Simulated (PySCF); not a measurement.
The numbers are results of PBE-D3(BJ)/def2-TZVP // PBE-D3(BJ)/def2-SVP run with PySCF 2.14.0, not measurements. All species are isolated molecules in the gas phase. One relaxed conformer stands for a flexible species; it need not be the lowest. Excitations are Tamm–Dancoff values on a coarser integration grid. The basis has no diffuse functions, so Rydberg states are missing or too high.

Reference species: [B(F)3(H2O)] (neutral, multiplicity 1).

- S1 excitation (TDA) = 7.55 eV
- S1 oscillator strength = 0.000
- HOMO = -8.79 eV
- S1–T1 gap (TDA) = 0.04 eV

After one change: the S1 excitation (TDA) falls by 1.56 eV; the S1 oscillator strength is nearly the same; the HOMO increases by 0.77 eV; the S1–T1 gap (TDA) hardly moves.

Q: What was changed between the two runs? The new species is one of these.
A. [B(F)3(N(CH3)3)]
B. [B(F)3(CH3OH)]
C. [B(F)3(CH3CN)]
D. [B(F)3(O(CH3)2)]

A: C, [B(F)3(CH3CN)]
